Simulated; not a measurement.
Values are calculated unless marked as measured or tabulated.
Problem. Bh+, 106 electrons, occupied as [Rn] 5f14 6d4 7s2. Code: a radial shooting solver on a logarithmic mesh with Libxc functionals. Model: scalar-relativistic Kohn-Sham, PBE, spin-polarised, spherical densities, point nucleus; open shells are filled with parallel spins first (spin-orbit coupling, left out, can overturn this in heavy ions). Some entries of the table are withheld. Estimate them.

| orbital | occ. | eigenvalue (Ry) | <r> (bohr) | <1/r> (bohr^-1) |
|---|---|---|---|---|
| 1s down | 1 | -12553.89 | 0.01062 | 169.8 |
| 1s up | 1 | -12553.89 | 0.01062 | 169.8 |
| 2s up | 1 | -2500.052 | 0.04463 | 39.96 |
| 2s down | 1 | -2500.045 | 0.04463 | 39.96 |
| 2p up | 3 | -1926.779 | 0.04412 | 29.46 |
| 2p down | 3 | -1926.773 | 0.04412 | 29.46 |
| 3s up | 1 | -661.1451 | 0.1161 | 14.35 |
| 3s down | 1 | -661.1429 | 0.1161 | 14.35 |
| 3p up | 3 | -507.3595 | 0.1247 | 11.50 |
| 3p down | 3 | -507.3573 | 0.1247 | 11.50 |
| 3d up | 5 | -406.9204 | 0.1146 | 10.43 |
| 3d down | 5 | -406.9157 | 0.1146 | 10.43 |
| 4s up | 1 | -183.9651 | 0.2482 | 6.273 |
| 4s down | 1 | -183.9595 | 0.2482 | 6.273 |
| 4p up | 3 | -134.2174 | 0.2758 | 5.191 |
| 4p down | 3 | -134.2125 | 0.2758 | 5.191 |
| 4d up | 5 | -95.94655 | 0.2847 | 4.661 |
| 4d down | 5 | -95.94053 | 0.2847 | 4.661 |
| 4f up | 7 | -59.05443 | 0.2720 | 4.313 |
| 4f down | 7 | -59.04876 | 0.2720 | 4.313 |
| 5s up | 1 | -45.64734 | 0.4952 | 2.942 |
| 5s down | 1 | -45.63344 | 0.4952 | 2.942 |
| 5p up | 3 | -29.38392 | 0.5697 | 2.433 |
| 5p down | 3 | -29.37221 | 0.5697 | 2.432 |
| 5d up | 5 | -15.79772 | 0.6492 | 2.063 |
| 5d down | 5 | -15.78644 | 0.6490 | 2.063 |
| 6s up | 1 | -7.94462 | 1.051 | 1.285 |
| 6s down | 1 | -7.87858 | 1.045 | 1.293 |
| 6p up | 3 | -3.95136 | 1.332 | (1) |
| 6p down | 3 | -3.81919 | 1.320 | (2) |
| 5f up | 7 | (3) | 0.8325 | 1.572 |
| 5f down | 7 | (4) | 0.8266 | 1.580 |
| 7s up | 1 | (5) | 2.646 | 0.4776 |
| 6d up | 4 | -1.01984 | 2.032 | 0.6282 |
| 7s down | 1 | (6) | 2.741 | 0.4596 |
| 6d down | 0 | -0.84543 | 2.083 | 0.6198 |

Solution. 
(1) 6p up <1/r> (bohr^-1): 0.9772
(2) 6p down <1/r> (bohr^-1): 0.9881
(3) 5f up eigenvalue (Ry): -3.35975
(4) 5f down eigenvalue (Ry): -3.32749
(5) 7s up eigenvalue (Ry): -1.16033
(6) 7s down eigenvalue (Ry): -1.01526

The calculation behind this took 0.51 s (wall time) on one thread (processor not recorded).
